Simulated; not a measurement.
A CCSD(T) single point on C₂H₉FSi₂, SMILES `C[SiH2][SiH](C)F`.

```yaml
crystal:
  periodic: [false, false, false]
  atoms:
    - {symbol: C, position_ang: [-1.356566, 1.067863, 1.325911]}
    - {symbol: Si, position_ang: [-0.414898, 1.356262, -0.275187]}
    - {symbol: Si, position_ang: [1.268830, -0.258773, -0.528433]}
    - {symbol: C, position_ang: [0.583895, -1.988976, -0.610097]}
    - {symbol: F, position_ang: [2.084798, 0.032275, -1.887565]}
    - {symbol: H, position_ang: [-2.139607, 1.818318, 1.453625]}
    - {symbol: H, position_ang: [-0.688052, 1.126295, 2.187796]}
    - {symbol: H, position_ang: [-1.829387, 0.083100, 1.328403]}
    - {symbol: H, position_ang: [0.188249, 2.718926, -0.278334]}
    - {symbol: H, position_ang: [-1.348363, 1.272140, -1.435639]}
    - {symbol: H, position_ang: [2.254322, -0.168161, 0.587454]}
    - {symbol: H, position_ang: [-0.129733, -2.094238, -1.430340]}
    - {symbol: H, position_ang: [0.067884, -2.232806, 0.323254]}
    - {symbol: H, position_ang: [1.384929, -2.718225, -0.753347]}
basis:
  gaussian: {orbitals: def2-TZVPP}
correlation: {method: ccsd_t}
```

```sh
$ dft run in.yaml --threads 4 --pin off --events-out ev --progress --plain --max-ram 10444MiB
```

Output of the program, abridged:

```
Functional definition: HF
1740 factors; integrals over basis functions are off by at most 1.1e-3 eV
mean field evaluation 1: about -20634.3293 eV, gradient 4.1e1 eV
mean field evaluation 2: about -20634.5648 eV, gradient 4.2e1 eV
mean field evaluation 4: about -20638.7439 eV, gradient 4.3e0 eV
mean field evaluation 8: about -20638.8187 eV, gradient 2.6e-1 eV
mean field evaluation 16: about -20638.8191 eV, gradient 1.6e-6 eV
mean field -20638.81906473 eV, -758.4626111348 hartree, gradient 1.6e-6 eV, S^2 0.000000; 0 other end points of the search recorded, 0 dependent functions left out
13 core orbitals not correlated: weight in the atoms' cores, before any rotation towards them, 1.000 or more for the frozen orbitals, at most 0.000 for the correlated occupied ones
reference -20638.81906473 eV, -758.4626111348 hartree; 16, 16 occupied and 274, 274 virtual orbitals, 1740 factors
second order -23.28246123 eV of doubles, -0.00000000 eV of singles
cycle   1  -24.26105016 eV  change   -9.8e-1 eV  update   1.0e-1
cycle   2  -24.83816657 eV  change   -5.8e-1 eV  update   3.1e-2
cycle   3  -24.95640690 eV  change   -1.2e-1 eV  update   1.5e-2
cycle   4  -24.94939254 eV  change    7.0e-3 eV  update   3.5e-3
cycle   5  -24.94735189 eV  change    2.0e-3 eV  update   1.4e-3
cycle   6  -24.94754592 eV  change   -1.9e-4 eV  update   4.2e-4
cycle   7  -24.94737171 eV  change    1.7e-4 eV  update   1.5e-4
cycle   8  -24.94733013 eV  change    4.2e-5 eV  update   4.5e-5
cycle   9  -24.94734553 eV  change   -1.5e-5 eV  update   1.7e-5
perturbative correction -0.85271202 eV, -0.0313365888 hartree
Total energy: -20664.61912228 eV, -759.4107457620 hartree
```

Hardware: 4 threads of an Arm Neoverse V2 on a shared host. Wall time 15 min, peak host memory 3.9 GiB.

MP2 recovers 90.2 % of the CCSD(T) correlation energy and the triples give 3.3 %; T1 = 0.0112.
